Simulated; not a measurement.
Values are calculated unless marked as measured or tabulated.
Mean orbital radii <r> (bohr) of the protactinium ion Pa+, [Rn] 5f2 7s2, at several levels of relativity; Dirac values are averaged over j with weights 2j + 1. Spin-unpolarised spherical Kohn-Sham, PBEsol, point nucleus unless stated (finite: rms radius 5.6995 fm), a radial shooting solver on a logarithmic mesh with Libxc functionals. A level marked "c x" has the speed of light scaled by that factor and shares open shells by 2j + 1; other Dirac levels either fill j = l - 1/2 first or share by 2j + 1.

shell	non-rel.	scalar-rel.	Dirac, low j first	Dirac, 2j+1 shares, finite nucleus	change of magnitude, last against first (%)
3d	0.1426	0.1403	0.1403	0.1403	-1.67
4s	0.3712	0.3259	0.3257	0.3259	-12.20
4p	0.3709	0.3507	0.3485	0.3485	-6.03
4d	0.3677	0.3643	0.3645	0.3645	-0.86
4f	0.3561	0.3623	0.3628	0.3628	+1.89
5s	0.7710	0.6817	0.6826	0.6830	-11.41
5p	0.8055	0.7681	0.7647	0.7646	-5.08
5d	0.9016	0.9070	0.9092	0.9088	+0.81
6s	1.711	1.506	1.510	1.510	-11.71
6p	1.915	1.849	1.844	1.842	-3.83
5f	1.354	1.552	1.568	1.562	+15.34
7s	4.177	3.741	3.751	3.750	-10.23

Cost: 4 timed runs behind this needed 0.19 to 0.31 s of wall time each, on one thread of Arm Neoverse N1. The hosts were shared with other jobs, which can slow a run.
